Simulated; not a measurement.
Basis-set extrapolation for C9H12 (`Cc1cc(C)cc(C)c1`) (PBE0-D4/def2-TZVP geometry, frozen core, the Gaussian-basis code of the program). Multiplicity 1, RHF reference.

```tsv
	def2-TZVPP	def2-QZVPP
HF	-347.938421	-347.953362
MP2 correlation	-1.476327	-1.568105
CCSD(T) correlation	-1.602791	not run
```

Energies in hartree. Use E(X) = E(∞) + A·exp(−7.88·√X) for Hartree–Fock and E(X) = E(∞) + B·X^(−2.97) for correlation, with X = 3 and 4, and add CCSD(T) minus MP2 of the smaller set to the MP2 limit.

Q: What is the CCSD(T) energy at the basis-set limit?

A: HF limit: -347.953362 + (-0.014941) × 0.13774 = -347.95542. MP2 limit: -1.568105 + (-0.091778) × 0.74074 = -1.63609. Higher-order term: -1.602791 − (-1.476327) = -0.12646. Total: -349.71797 hartree, 464.1 kJ/mol below CCSD(T)/def2-TZVPP.

Wall-clock time of a run on this molecule: CCSD(T)/def2-TZVPP single point, 34 s. It ran on one NVIDIA H100 GPU, with 2 threads of AMD EPYC 7R13. Shared host and GPU; development build.
